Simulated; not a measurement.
Reactions of C3H6ClGa, SMILES `C=C[CH2][GaH][Cl]`.

Isolated molecules relaxed with PBE0-D4/def2-TZVP; ΔE leaves out vibrations. CBS: MP2 limit from def2 TZ/QZ plus the TZ coupled-cluster correction, frozen cores. This one scheme is used for every species. DFT in def2-TZVPP. def2 core potentials past Kr. For Ga, Te outer-core shells are correlated without core-valence functions, which leaves a few kJ/mol of doubt a bond. Scalar relativity is left out up to krypton. One conformer a species, not always the lowest.

```tsv
reaction	r2SCAN-D4 (kJ/mol)	HF/CBS(def2) (kJ/mol)	CCSD/CBS(def2) (kJ/mol)	CCSD(T)/CBS(def2) (kJ/mol)
`C=C[CH2][GaH][Cl]` + H₂Te → `C=CC[TeH]` + `[Cl][GaH2]`	35	24	31	31
`C=C[CH2][GaH][Cl]` + `FC(F)(F)S` → `C=CSC(F)(F)F` + `[CH3][GaH][Cl]`	-3	6	4	3
`C=C[CH2][GaH][Cl]` + ethylene → `C=[CH][GaH][Cl]` + propene	-5	-20	-8	-7
`C=C[CH2][GaH][Cl]` + `CC(O)F` → `C=COC(C)F` + `[CH3][GaH][Cl]`	16	13	23	23
`C=C[CH2][GaH][Cl]` + `NCN` → `NC[NH][GaH][Cl]` + propene	-58	-70	-61	-60
`C=C[CH2][GaH][Cl]` + CH₃SH → `C[S][GaH][Cl]` + propene	-103	-109	-99	-99
`C=C[CH2][GaH][Cl]` + H₂O → `C=CCO` + `[Cl][GaH2]`	83	54	88	92
```

Largest T1 diagnostic: 0.013, for `C=CSC(F)(F)F`.

Wall-clock times of runs on species here (3 to 13 atoms): PBE0-D4/def2-TZVPP single point (18 runs), 0.2 to 10 s each; PBE0-D4/def2-TZVP vibrational analysis (16 runs), 0.8 s to 4.6 min each. They ran on 2 to 4 threads of various AMD EPYC, Arm Neoverse and Intel Xeon processors (where recorded). Some hosts were shared with other jobs. The program was a development build.
